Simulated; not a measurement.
`CC1(O)[SiH2]S1`, charge 0, multiplicity 1.

(1) Give a relaxed structure at PBE0-D4/def2-TZVP. (Estimate.)

## Answers

(1) The calculation gave: 
Z-matrix (Å, degrees):
```
C
C 1 1.501
H 1 1.093 2 109.2
H 1 1.093 2 110.2 3 -118.8
H 1 1.089 2 111.3 3 120.4
O 2 1.385 1 108.9 3 59.9
Si 2 1.861 1 122.4 3 -93.6
S 2 1.910 1 113.9 3 -171.1
H 6 0.962 2 109.5 1 177.0
H 7 1.482 2 121.5 1 1.9
H 7 1.483 2 117.7 1 148.2
```
This is one stationary point; other conformers may exist.

Wall-clock time of a run on this molecule: PBE0-D4/def2-TZVP vibrational analysis, 2.3 min. It ran on 4 threads of Arm Neoverse V2. Shared host; development build.
